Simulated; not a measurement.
`C[SiH2][SiH]([AlH2])Cl` + `OC(F)(F)F` → `C[SiH2]OC(F)(F)F` + `[AlH2][SiH2]Cl`  (cleavage of the Si–Si bond)

Computed with an electronic-structure code on PBE0-D4/def2-TZVP structures; ΔE is electronic, products minus reactants. CCSD(T)/CBS is the MP2 limit (def2-TZVPP, def2-QZVPP) plus CCSD(T) − MP2 in def2-TZVPP, frozen cores. Functionals use def2-TZVPP. B3LYP here is the variant with VWN-RPA as its local correlation; programs differ in this. Each species was taken in one conformer, which may not be the lowest.

(1) Is it downhill or uphill in electronic energy at CCSD(T)/CBS, and by how much? (An estimate is asked.)

(2) What do these levels give: ωB97X-V, PBE, r2SCAN, B3LYP, CCSD(T)/def2-TZVPP, SCS-MP2/def2-QZVPP? (Best estimate.)

Largest T1 diagnostic among the species: 0.011.

Answers

(1) The program gave: Downhill: ΔE = -21.2 kcal/mol.

(2) The program gave: ωB97X-V -21.5, PBE -15.8, r2SCAN -20.0, B3LYP -22.2, CCSD(T)/def2-TZVPP -21.0, SCS-MP2/def2-QZVPP -23.7 kcal/mol.

In def2-TZVPP, CCSD(T) changes the Hartree–Fock value by +6.3 kcal/mol (the triples alone add +1.0 kcal/mol) and MP2 changes it by +5.2 kcal/mol. From PBE to PBE0 (25 % exact exchange), in def2-TZVPP and without D4, ΔE moves by −1.5 kcal/mol.

Wall-clock times of runs on species here: PBE0-D4/def2-TZVP vibrational analysis (2 runs), 60 to 69 s each. They ran on 2 threads of Arm Neoverse V1 (where recorded). Some shared hosts; development build.
